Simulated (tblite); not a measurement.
Parent: `[CH3:1][CH2:2][NH:3][C:4](=[O:5])[C@@H:6]1[CH2:7][CH2:8][SiH2:9]1` with C1–C2–N3–C4 110°, C2–N3–C4–O5 8°, N3–C4–C6–C7 -162°, C4–C6–C7–C8 -125°, C6–C7–C8–Si9 10°, C7–C8–Si9–C6 -8°, C4–C6–Si9–C8 125°, C6H13NOSi.

The geometries are computed with GFN2-xTB (gas phase). One conformer each, not checked by frequencies here.

```
coordinate of the parent    value
                   C1–C2  1.526 Å
                   C2–N3  1.445 Å
                   N3–C4  1.360 Å
                   C4=O5  1.216 Å
                   C4–C6  1.495 Å
                   C6–C7  1.540 Å
                   C7–C8  1.543 Å
                  C8–Si9  1.906 Å
                  C6–Si9  1.931 Å
                C1–C2–N3   111.7°
                C2–N3–C4   122.7°
                N3–C4–O5   122.2°
                N3–C4–C6   114.2°
                O5–C4–C6   123.6°
                C4–C6–C7   114.5°
               C4–C6–Si9   113.1°
               C7–C6–Si9    90.2°
                C6–C7–C8   100.8°
               C7–C8–Si9    91.1°
               C6–Si9–C8    76.5°
```

Task: How does the shared frame change in `[CH2:1]=[CH:2][NH:3][C:4](=[O:5])[C@H:6]1[CH2:7][CH2:8][SiH2:9]1` with C1–C2–N3–C4 -178°, C2–N3–C4–O5 -1°, N3–C4–C6–C7 166°, C4–C6–C7–C8 124°, C6–C7–C8–Si9 -9°, C7–C8–Si9–C6 7°, C4–C6–Si9–C8 -124°, C6H11NOSi? Atoms pair as C1 = C1, C2 = C2, N3 = N3, C4 = C4, O5 = O5, C6 = C6, C7 = C7, C8 = C8, Si9 = Si9 (parent first).

Result: 
```json
{"parent": "C1–C2", "relative": "C1=C2", "value in the relative": "1.324 Å", "change": "-0.202"}
{"parent": "C2–N3", "relative": "C2–N3", "value in the relative": "1.383 Å", "change": "-0.062"}
{"parent": "N3–C4", "relative": "N3–C4", "value in the relative": "1.375 Å", "change": "+0.015"}
{"parent": "C4=O5", "relative": "C4=O5", "value in the relative": "1.213 Å", "change": "-0.003"}
{"parent": "C4–C6", "relative": "C4–C6", "value in the relative": "1.490 Å", "change": "-0.005"}
{"parent": "C6–C7", "relative": "C6–C7", "value in the relative": "1.540 Å", "change": "0.000"}
{"parent": "C7–C8", "relative": "C7–C8", "value in the relative": "1.544 Å", "change": "+0.001"}
{"parent": "C8–Si9", "relative": "C8–Si9", "value in the relative": "1.906 Å", "change": "0.000"}
{"parent": "C6–Si9", "relative": "C6–Si9", "value in the relative": "1.936 Å", "change": "+0.005"}
{"parent": "C1–C2–N3", "relative": "C1–C2–N3", "value in the relative": "124.1°", "change": "+12.4"}
{"parent": "C2–N3–C4", "relative": "C2–N3–C4", "value in the relative": "123.5°", "change": "+0.8"}
{"parent": "N3–C4–O5", "relative": "N3–C4–O5", "value in the relative": "121.9°", "change": "-0.3"}
{"parent": "N3–C4–C6", "relative": "N3–C4–C6", "value in the relative": "113.6°", "change": "-0.6"}
{"parent": "O5–C4–C6", "relative": "O5–C4–C6", "value in the relative": "124.4°", "change": "+0.8"}
{"parent": "C4–C6–C7", "relative": "C4–C6–C7", "value in the relative": "114.5°", "change": "0.0"}
{"parent": "C4–C6–Si9", "relative": "C4–C6–Si9", "value in the relative": "113.2°", "change": "+0.1"}
{"parent": "C7–C6–Si9", "relative": "C7–C6–Si9", "value in the relative": "90.3°", "change": "+0.1"}
{"parent": "C6–C7–C8", "relative": "C6–C7–C8", "value in the relative": "100.9°", "change": "+0.1"}
{"parent": "C7–C8–Si9", "relative": "C7–C8–Si9", "value in the relative": "91.3°", "change": "+0.2"}
{"parent": "C6–Si9–C8", "relative": "C6–Si9–C8", "value in the relative": "76.4°", "change": "-0.1"}
```

Of the parent's bonds, C1–C2 changes most (-0.202 Å). Point group C1 → C1.

Task: How does the shared frame change in `[CH3:1][CH2:2][NH:3][C:4](=[S:5])[C@@H:6]1[CH2:7][CH2:8][SiH2:9]1` with C1–C2–N3–C4 134°, C2–N3–C4–S5 1°, N3–C4–C6–C7 -142°, C4–C6–C7–C8 -130°, C6–C7–C8–Si9 12°, C7–C8–Si9–C6 -10°, C4–C6–Si9–C8 129°, C6H13NSSi? Atoms pair as C1 = C1, C2 = C2, N3 = N3, C4 = C4, C6 = C6, C7 = C7, C8 = C8, Si9 = Si9 (parent first).

Result: 
```json
{"parent": "C1–C2", "relative": "C1–C2", "value in the relative": "1.522 Å", "change": "-0.004"}
{"parent": "C2–N3", "relative": "C2–N3", "value in the relative": "1.443 Å", "change": "-0.002"}
{"parent": "N3–C4", "relative": "N3–C4", "value in the relative": "1.343 Å", "change": "-0.017"}
{"parent": "C4–C6", "relative": "C4–C6", "value in the relative": "1.474 Å", "change": "-0.021"}
{"parent": "C6–C7", "relative": "C6–C7", "value in the relative": "1.543 Å", "change": "+0.003"}
{"parent": "C7–C8", "relative": "C7–C8", "value in the relative": "1.541 Å", "change": "-0.002"}
{"parent": "C8–Si9", "relative": "C8–Si9", "value in the relative": "1.905 Å", "change": "-0.001"}
{"parent": "C6–Si9", "relative": "C6–Si9", "value in the relative": "1.943 Å", "change": "+0.012"}
{"parent": "C1–C2–N3", "relative": "C1–C2–N3", "value in the relative": "111.0°", "change": "-0.7"}
{"parent": "C2–N3–C4", "relative": "C2–N3–C4", "value in the relative": "125.3°", "change": "+2.6"}
{"parent": "N3–C4–C6", "relative": "N3–C4–C6", "value in the relative": "116.9°", "change": "+2.7"}
{"parent": "C4–C6–C7", "relative": "C4–C6–C7", "value in the relative": "116.3°", "change": "+1.8"}
{"parent": "C4–C6–Si9", "relative": "C4–C6–Si9", "value in the relative": "115.3°", "change": "+2.2"}
{"parent": "C7–C6–Si9", "relative": "C7–C6–Si9", "value in the relative": "89.6°", "change": "-0.6"}
{"parent": "C6–C7–C8", "relative": "C6–C7–C8", "value in the relative": "100.9°", "change": "+0.1"}
{"parent": "C7–C8–Si9", "relative": "C7–C8–Si9", "value in the relative": "91.0°", "change": "-0.1"}
{"parent": "C6–Si9–C8", "relative": "C6–Si9–C8", "value in the relative": "76.4°", "change": "-0.1"}
```

Of the parent's bonds, C4–C6 changes most (-0.021 Å). Bonds of the relative outside the shared frame: C4=S5 1.651 Å. Point group C1 → C1.

Run times: 3 timed runs behind this (GFN2-xTB geometry optimisation; inputs of 20 to 22 atoms) needed 0.91 to 2 s of wall time each, on one thread of Arm Neoverse V1 or Arm Neoverse V2. The hosts were shared with other jobs.
